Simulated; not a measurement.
Consider the formal exchange of groups at the Si–C bond: `[SiH3]CC=S` + `C=N[SiH](C)Cl` → `C=N[SiH]([SiH3])Cl` + `CCC=S`.

Isolated molecules relaxed with PBE0-D4/def2-TZVP; ΔE leaves out vibrations. CCSD(T)/CBS adds triple-zeta CCSD(T) − MP2 to the extrapolated MP2 energy (def2 sets, frozen cores). DFT in def2-TZVPP. B3LYP here is the variant with VWN-RPA as its local correlation; programs differ in this. Each species was taken in one conformer, which may not be the lowest.

Q: Is it downhill or uphill in electronic energy at CCSD(T)/CBS, and by how much? (Best estimate.)

A: the program gave: Uphill: ΔE = +0.57 eV.

Q: What do these levels give: r2SCAN, B3LYP, HF/def2-TZVPP, HF/def2-QZVPP, HF/CBS(def2), MP2/CBS(def2)? (Best estimate.)

A: Computed: r2SCAN 0.59, B3LYP 0.54, HF/def2-TZVPP 0.56, HF/def2-QZVPP 0.56, HF/CBS(def2) 0.57, MP2/CBS(def2) 0.67 eV.

Largest T1 diagnostic among the species: 0.016.

From PBE to PBE0 (25 % exact exchange), in def2-TZVPP and without D4, ΔE moves by +0.03 eV.

Wall times of runs on species here (10 to 11 atoms): PBE0-D4/def2-TZVPP single point (4 runs), 2.7 to 4.8 s each on 2 to 4 threads; PBE0-D4/def2-TZVP vibrational analysis (2 runs), 2.3 to 3.3 min each on 2 threads. They ran on various AMD EPYC and Arm Neoverse processors. The hosts were shared, and the program was a development build.
